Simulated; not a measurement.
The gradient vanishes at this geometry of [BH3]+.

```xyz
4

B      0.2672    -0.0494     0.0798
H     -1.1402     0.2175    -0.3464
H      0.0443    -0.9256     0.8411
H      0.8287     0.7575    -0.5744
```
Charge +1, spin multiplicity 2.

Question: Is this stationary point a minimum or a saddle point for frozen-core MP2/def2-TZVP, unrestricted as run? Give the evidence from the Hessian.

Answer: First-order saddle, 173i cm⁻¹. Harmonic wavenumbers (cm⁻¹): 173i, 955, 968, 1080, 2657, 2894. The lowest imaginary mode moves mainly H2, H4, H3. Stepping along it and relaxing lowers the energy by 3.08 kcal/mol: it rearranges (formed B1–H2) (that point against this one: B–H 1.17/1.27 against 1.18/1.49 Å; sorted bond angles differing by up to 46°, perhaps another electronic state), and the point group is then C2v (minimum). At the final point <S²> of the reference = 0.76.
